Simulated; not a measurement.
RuCO tetrabenzoporphyrin (C37H20N4ORu), relaxed as a triplet with UKS PBE-D4/def2-SVP, starting from the PBE-D4/def2-SVP geometry of the neutral singlet. Force threshold 0.03 eV/Å.

In the def2 sets Ru takes a core potential; there is no spin–orbit coupling. Single mean-field runs in def2-SVP are fitted with def2-universal-jkfit. At PBE-D4/def2-SVP a singlet of charge 0 lies 1.65 eV below the triplet, each at its own geometry.

Start:

```xyz
63

C     3.166    3.453    4.822
C     3.218    2.200    5.477
C     2.673    1.054    4.886
C     2.073    1.179    3.620
C     2.021    2.435    2.964
C     2.567    3.584    3.563
C     1.341    2.207    1.698
C     1.077    3.191    0.748
C     0.405    3.029   -0.461
N    -0.108    1.838   -0.941
C    -0.699    2.092   -2.165
C    -1.331    1.146   -2.970
C    -1.502   -0.208   -2.693
N    -1.051   -0.859   -1.559
C    -1.419   -2.189   -1.657
C    -1.148   -3.175   -0.711
C    -0.483   -3.011    0.501
N     0.046   -1.824    0.973
C     0.621   -2.074    2.206
C     1.259   -1.130    3.007
C     1.424    0.226    2.734
N     0.989    0.874    1.592
C     0.448   -3.476    2.552
C     0.826   -4.239    3.671
C     0.496   -5.600    3.687
C    -0.202   -6.193    2.609
C    -0.584   -5.437    1.494
C    -0.252   -4.070    1.472
C    -2.147   -2.406   -2.898
C    -2.738   -3.544   -3.474
C    -3.376   -3.404   -4.713
C    -3.429   -2.151   -5.368
C    -2.844   -1.014   -4.797
C    -2.199   -1.150   -3.555
C    -0.573    3.505   -2.487
C    -0.996    4.278   -3.582
C    -0.705    5.648   -3.578
C    -0.006    6.241   -2.500
C     0.414    5.476   -1.406
C     0.127    4.099   -1.407
H     3.603    4.336    5.311
H     3.695    2.128    6.466
H     2.718    0.084    5.404
H     2.530    4.563    3.062
H     1.425    4.207    0.984
H    -1.750    1.510   -3.918
H    -1.509   -4.187   -0.941
H     1.665   -1.491    3.962
H     1.368   -3.787    4.515
H     0.783   -6.219    4.550
H    -0.447   -7.265    2.649
H    -1.128   -5.907    0.661
H    -2.703   -4.523   -2.972
H    -3.844   -4.281   -5.186
H    -3.937   -2.072   -6.340
H    -2.891   -0.044   -5.314
H    -1.541    3.826   -4.425
H    -1.023    6.275   -4.425
H     0.209    7.320   -2.525
H     0.956    5.946   -0.571
Ru    0.106   -0.024   -0.055
C     1.648   -0.380   -0.859
O     2.666   -0.615   -1.389
```

Question: Estimate the energy that the relaxation releases and the steps that it takes.

Answer: 0.8 kcal/mol, in 4 steps; 62 s on 5 threads of AMD EPYC 7R13 on a shared host and a share (37 GiB) of an NVIDIA H100 80GB HBM3. No frequencies were taken in this run, so the end may be a saddle point.

Question: Does the start keep its bonding and symmetry?

Answer: By distances, no bond broke or formed. The bond that changes most is C17–N18, from 1.38 to 1.40 Å (atoms count from 1). Point group C4v at the start, C4v at the end, both within 0.05 Å; within 0.015 Å the end is C2v.

Question: Predict the relaxed structure.

Answer: 
Cartesian coordinates in Å:
```
C 3.167 3.452 4.833
C 3.218 2.200 5.484
C 2.669 1.055 4.882
C 2.073 1.187 3.620
C 2.022 2.444 2.966
C 2.569 3.588 3.571
C 1.345 2.219 1.701
C 1.080 3.202 0.751
C 0.409 3.042 -0.458
N -0.110 1.837 -0.944
C -0.694 2.089 -2.162
C -1.322 1.147 -2.985
C -1.498 -0.210 -2.690
N -1.052 -0.856 -1.562
C -1.423 -2.201 -1.661
C -1.152 -3.186 -0.714
C -0.487 -3.024 0.498
N 0.048 -1.823 0.976
C 0.622 -2.073 2.200
C 1.275 -1.136 3.009
C 1.425 0.227 2.728
N 0.989 0.871 1.594
C 0.443 -3.481 2.549
C 0.822 -4.236 3.668
C 0.494 -5.602 3.693
C -0.202 -6.197 2.619
C -0.586 -5.444 1.498
C -0.257 -4.078 1.469
C -2.150 -2.415 -2.899
C -2.744 -3.548 -3.480
C -3.384 -3.402 -4.720
C -3.435 -2.150 -5.371
C -2.844 -1.015 -4.791
C -2.202 -1.157 -3.553
C -0.571 3.510 -2.482
C -0.996 4.276 -3.577
C -0.710 5.651 -3.581
C -0.012 6.246 -2.507
C 0.412 5.484 -1.408
C 0.129 4.108 -1.403
H 3.605 4.334 5.324
H 3.693 2.122 6.473
H 2.710 0.082 5.395
H 2.535 4.570 3.074
H 1.428 4.218 0.987
H -1.736 1.509 -3.934
H -1.513 -4.198 -0.943
H 1.685 -1.497 3.961
H 1.363 -3.777 4.509
H 0.782 -6.216 4.559
H -0.447 -7.269 2.662
H -1.129 -5.919 0.668
H -2.711 -4.529 -2.982
H -3.853 -4.277 -5.195
H -3.943 -2.064 -6.343
H -2.889 -0.041 -5.302
H -1.541 3.818 -4.416
H -1.031 6.273 -4.430
H 0.201 7.326 -2.534
H 0.954 5.960 -0.576
Ru 0.119 -0.027 -0.062
C 1.658 -0.381 -0.864
O 2.678 -0.616 -1.395
```
Bond lengths: 40 × C–C 1.39 to 1.46 Å; 8 × C–N 1.37 to 1.40 Å; 4 × N–Ru 2.08 Å; 1 × C–Ru 1.77 Å; 1 × C–O 1.17 Å; 20 × C–H 1.10 Å.
